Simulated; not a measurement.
All-electron calculation, non-relativistic Kohn-Sham, LDA (Slater exchange, Perdew-Wang correlation), spin-unpolarised, spherical densities, point nucleus. Program: a radial shooting solver on a logarithmic mesh with Libxc functionals. Response by self-consistent Sternheimer equations with the Hartree and adiabatic LDA kernel. For heavy and open-shell atoms this level of theory can miss by tens of per cent. Rank P, Rh+, Rh2+, F2+, Bh (NIST ground configurations) by static dipole polarisability, largest first.

Answer. Bh 100.4, P 30.54, Rh+ 13.46, Rh2+ 7.382, F2+ 1.178 bohr^3.

Cost: 5 timed runs behind this took 0.13 to 3.8 s of wall time each (median 0.45 s), on one thread (processor not recorded).
